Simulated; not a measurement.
Consider the ligand exchange at the Si–Cl bond: `F/C=N/[SiH](F)Cl` + NH₃ → `N[SiH](F)/N=C/F` + HCl.

Isolated molecules relaxed with PBE0-D4/def2-TZVP; ΔE leaves out vibrations. CBS: MP2 limit from def2 TZ/QZ plus the TZ coupled-cluster correction, frozen cores. This one scheme is used for every species. Double bonds are as drawn, so ΔE can hold a change between cis and trans. Each species was taken in one conformer, which may not be the lowest.

`F/C=N/[SiH](F)Cl`:

Z-matrix (Å, degrees):
```
Si
F 1 1.593
Cl 1 2.029 2 107.7
N 1 1.705 2 111.6 3 -119.1
H 1 1.468 2 108.4 3 119.4
C 4 1.237 1 128.4 2 5.2
F 6 1.329 4 121.1 1 -179.4
H 6 1.093 4 129.3 1 0.6
```

NH₃:

```xyz
4

N    -0.219    0.143    0.106
H     0.388    0.739   -0.444
H     0.350   -0.269    0.836
H    -0.519   -0.613   -0.498
```

`N[SiH](F)/N=C/F`:

Z-matrix (Å, degrees):
```
Si
F 1 1.606
N 1 1.722 2 109.5
N 1 1.686 2 112.9 3 -118.6
H 1 1.474 2 104.5 3 118.9
C 3 1.235 1 125.6 2 4.8
H 4 1.005 1 121.9 2 101.7
H 4 1.005 1 123.7 2 -64.4
F 6 1.335 3 121.2 1 179.3
H 6 1.094 3 129.5 1 -0.8
```

HCl:

Z-matrix (Å, degrees):
```
Cl
H 1 1.279
```

```json
{"species": "`F/C=N/[SiH](F)Cl`", "SCS-MP2/def2-TZVPP energy (Eh)": "-1042.20989"}
{"species": "NH₃", "SCS-MP2/def2-TZVPP energy (Eh)": "-56.45777"}
{"species": "`N[SiH](F)/N=C/F`", "SCS-MP2/def2-TZVPP energy (Eh)": "-638.35369"}
{"species": "HCl", "SCS-MP2/def2-TZVPP energy (Eh)": "-460.30218"}
```

**Question.** Work out ΔE.

**Answer.** ΔE = (-638.35369) + (-460.30218) − (-1042.20989) − (-56.45777) = 0.01179 Eh = +31.0 kJ/mol. CCSD(T)/CBS gives +31.9 kJ/mol.

Largest T1 diagnostic among the species: 0.013.

At CCSD(T), def2-SVP lies −3.8 kJ/mol from the extrapolated value and def2-TZVPP −2.5 kJ/mol. Leaving LDA and LC-ωPBE aside and taking each functional with its dispersion term where it has one, the values, not all of them listed here, spread over 10.1 kJ/mol, from CAM-B3LYP-D4 to revPBE-D4. LDA lies −9.7 kJ/mol from PBE without D4. From BLYP to BHLYP (50 % exact exchange), in def2-TZVPP and without D4, ΔE moves by −3.9 kJ/mol.

Wall-clock times of runs on species here (2 to 10 atoms): revPBE-D4/def2-TZVPP single point (4 runs), 0.2 to 2 s each; CAM-B3LYP-D4/def2-TZVPP single point (4 runs), 0.25 to 3.6 s each; LC-wPBE/def2-TZVPP single point (3 runs), 0.75 to 2.6 s each; B3LYP-D4/def2-TZVPP single point (4 runs), 0.25 to 4.8 s each; PBE0-D4/def2-TZVP relaxation (4 runs), 0.65 to 51 s each; PBE0-D4/def2-TZVP vibrational analysis (4 runs), 1.5 s to 2.3 min each. They ran on 2 to 4 threads of various AMD EPYC, Arm Neoverse and Intel Xeon processors (where recorded). Some hosts were shared with other jobs. The program was a development build.
